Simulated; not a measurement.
Relaxation path of Al(Me)(OSiH3)2 (intended: SMILES [CH3][Al]([O][SiH3])[O][SiH3]) (torsions set: O6-Al1-C2-H3 = 180 deg). Level of theory: PBE0/def2-TZVP, restricted.

```xyz
15

Al     0.2392     0.3508     0.3196
C      1.1222     1.7054     1.4693
H      1.8368     1.2486     2.1540
H      0.3864     2.2552     2.0575
H      1.6563     2.4421     0.8683
O     -0.9048     0.8229    -0.8177
Si    -2.0040     1.2219    -1.9464
H     -3.3218     0.9063    -1.3906
H     -1.7315     0.4504    -3.1594
H     -1.8411     2.6597    -2.1796
O      0.6040    -1.2853     0.4456
Si     0.9224    -2.8785     0.5253
H     -0.3303    -3.5573     0.8662
H      1.9327    -3.0535     1.5739
H      1.4332    -3.2889    -0.7858
```
Charge 0, spin multiplicity 1.

Energy above the end point at the optimiser's evaluations (trial steps that it rejected included):

(evaluation, kcal/mol): (1, 2.70); (3, 0.08); (6, 0.06); (8, 0.06); (10, 0.05); (13, 0.03); (15, 0.03); (17, 0.03); (20, 0.03); (22, 0.03); (24, 0.02); (26, 0.02); (29, 0.02); (31, 0.02); (33, 0.01); (36, 0.01); (38, 0.00); (40, 0.00); (43, 0.04); (45, 0.00)

Distances along the way (Å):

```json
[
 {"evaluation": "1", "Al1–C2": "1.98", "Si7–H9": "1.46", "Si12–H13": "1.47"},
 {"evaluation": "9", "Al1–C2": "1.93", "Si7–H9": "1.49", "Si12–H13": "1.49"},
 {"evaluation": "18", "Al1–C2": "1.93", "Si7–H9": "1.49", "Si12–H13": "1.49"},
 {"evaluation": "27", "Al1–C2": "1.93", "Si7–H9": "1.49", "Si12–H13": "1.49"},
 {"evaluation": "36", "Al1–C2": "1.93", "Si7–H9": "1.49", "Si12–H13": "1.49"},
 {"evaluation": "45", "Al1–C2": "1.93", "Si7–H9": "1.49", "Si12–H13": "1.49"}
]
```

Outcome: the intended bonds are there; very flat minimum (lowest mode 6i cm⁻¹; its symmetry is not resolved) (C1).
